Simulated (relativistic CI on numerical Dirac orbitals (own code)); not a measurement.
Inner-shell lines of Fl81+

Calculated at this level of theory: Dirac-Coulomb-Breit CI, orbitals from a KLI potential per configuration, QED by a radiative potential, unscaled Slater integrals (own radial code, finite nucleus).

Configurations in the expansion (outside the closed core [Ar]): 3d10.4s2.4p3, 3d9.4s2.4p4, 3d9.4s2.4p3.4f, 3d9.4s2.4p3.5p, 3d9.4s.4p5, 3d10.4s.4p4. Levels of other configurations are missing.

The table holds the strongest lines. The upper levels have an inner-shell vacancy. Auger decay, open to those above the ionisation limit, is not computed, and radiative decays to configurations outside the model are missing too. Absolute energies can be off by a few tenths of a per cent, so close lines can change order. LS names give the leading component, which can be well under half, for lower levels too. Brackets number the levels in order of energy.

```tsv
E (eV)	Upper	Lower	A (s⁻¹)	gA (s⁻¹)
6109.4	3d9.4s2.4p3.4f 2P_3/2 [65]	3d10.4s2.4p3 2P°_3/2 [1]	2.30e+15	9.21e+15
6109.5	3d9.4s2.4p3.4f 2D_5/2 [66]	3d10.4s2.4p3 2P°_3/2 [1]	2.27e+15	1.36e+16
6113.9	3d9.4s2.4p3.4f 2P_1/2 [67]	3d10.4s2.4p3 2P°_3/2 [1]	2.30e+15	4.59e+15
6114.4	3d9.4s2.4p3.4f 4P_5/2 [246]	3d10.4s2.4p3 4S°_3/2 [2]	2.25e+15	1.35e+16
6115.2	3d9.4s2.4p3.4f 2F_7/2 [249]	3d10.4s2.4p3 2D°_5/2 [3]	2.28e+15	1.82e+16
6115.5	3d9.4s2.4p3.4f 2P_1/2 [252]	3d10.4s2.4p3 2P°_1/2 [4]	2.29e+15	4.59e+15
6117.0	3d9.4s2.4p3.4f 2D_5/2 [250]	3d10.4s2.4p3 2D°_5/2 [3]	2.27e+15	1.36e+16
6117.3	3d9.4s2.4p3.4f 2D_3/2 [253]	3d10.4s2.4p3 2P°_1/2 [4]	2.23e+15	8.90e+15
6117.5	3d9.4s2.4p3.4f 2P_3/2 [251]	3d10.4s2.4p3 2D°_5/2 [3]	2.24e+15	8.96e+15
6117.6	3d9.4s2.4p3.4f 4P_3/2 [247]	3d10.4s2.4p3 4S°_3/2 [2]	2.25e+15	9.01e+15
6118.9	3d9.4s2.4p3.4f 4P_1/2 [248]	3d10.4s2.4p3 4S°_3/2 [2]	2.27e+15	4.55e+15
6120.6	3d9.4s2.4p3.4f 2D_5/2 [424]	3d10.4s2.4p3 2P°_3/2 [8]	2.32e+15	1.39e+16
6122.6	3d9.4s2.4p3.4f 2P_1/2 [425]	3d10.4s2.4p3 2P°_3/2 [8]	2.34e+15	4.68e+15
6124.7	3d9.4s2.4p3.4f 2P_3/2 [426]	3d10.4s2.4p3 2P°_3/2 [8]	2.32e+15	9.27e+15
6540.4	3d9.4s2.4p3.4f 2P_3/2 [307]	3d10.4s2.4p3 2P°_1/2 [4]	2.08e+14	8.34e+14
6542.1	3d9.4s2.4p3.4f 2D_3/2 [96]	3d10.4s2.4p3 2P°_3/2 [1]	2.53e+15	1.01e+16
6543.6	3d9.4s2.4p3.4f 2F_5/2 [302]	3d10.4s2.4p3 2D°_5/2 [3]	2.74e+14	1.64e+15
6544.7	3d9.4s2.4p3.4f 2D_5/2 [97]	3d10.4s2.4p3 2P°_3/2 [1]	2.37e+15	1.42e+16
6546.6	3d9.4s2.4p3.4f 4P_1/2 [98]	3d10.4s2.4p3 2P°_3/2 [1]	2.52e+15	5.05e+15
6549.4	3d9.4s2.4p3.4f 4P_3/2 [299]	3d10.4s2.4p3 4S°_3/2 [2]	1.95e+15	7.78e+15
6549.5	3d9.4s2.4p3.4f 4P_1/2 [300]	3d10.4s2.4p3 4S°_3/2 [2]	2.45e+15	4.91e+15
6550.7	3d9.4s2.4p3.4f 2D_3/2 [314]	3d10.4s2.4p3 2P°_1/2 [4]	2.04e+15	8.17e+15
6551.0	3d9.4s2.4p3.4f 2F_7/2 [304]	3d10.4s2.4p3 2D°_5/2 [3]	2.39e+15	1.91e+16
6552.6	3d9.4s2.4p3.4f 2D_5/2 [305]	3d10.4s2.4p3 2D°_5/2 [3]	8.68e+14	5.21e+15
6552.9	3d9.4s2.4p3.4f 2F_5/2 [302]	3d10.4s2.4p3 4S°_3/2 [2]	2.07e+15	1.24e+16
6553.4	3d9.4s2.4p3.4f 2P_1/2 [316]	3d10.4s2.4p3 2P°_1/2 [4]	1.04e+15	2.09e+15
6554.3	3d9.4s2.4p3.4f 2P_3/2 [307]	3d10.4s2.4p3 2D°_5/2 [3]	2.15e+15	8.58e+15
6554.3	3d9.4s2.4p3.4f 2D_3/2 [303]	3d10.4s2.4p3 4S°_3/2 [2]	3.62e+14	1.45e+15
6554.7	3d9.4s2.4p3.4f 2D_5/2 [308]	3d10.4s2.4p3 2D°_5/2 [3]	1.20e+15	7.19e+15
6556.4	3d9.4s2.4p3.4f 4P_1/2 [474]	3d10.4s2.4p3 2P°_3/2 [8]	2.44e+15	4.88e+15
6561.1	3d9.4s2.4p3.4f 2P_1/2 [327]	3d10.4s2.4p3 2P°_1/2 [4]	1.24e+15	2.48e+15
6561.1	3d9.4s2.4p3.4f 2D_5/2 [475]	3d10.4s2.4p3 2P°_3/2 [8]	2.50e+15	1.50e+16
6562.5	3d9.4s2.4p3.4f 2P_3/2 [476]	3d10.4s2.4p3 2P°_3/2 [8]	2.42e+15	9.66e+15
6563.9	3d9.4s2.4p3.4f 2D_5/2 [308]	3d10.4s2.4p3 4S°_3/2 [2]	2.96e+14	1.77e+15
6564.6	3d9.4s2.4p3.4f 2D_3/2 [314]	3d10.4s2.4p3 2D°_5/2 [3]	2.19e+14	8.77e+14
```

The calculation behind this took 1.7 s of wall time on one thread (processor not recorded).
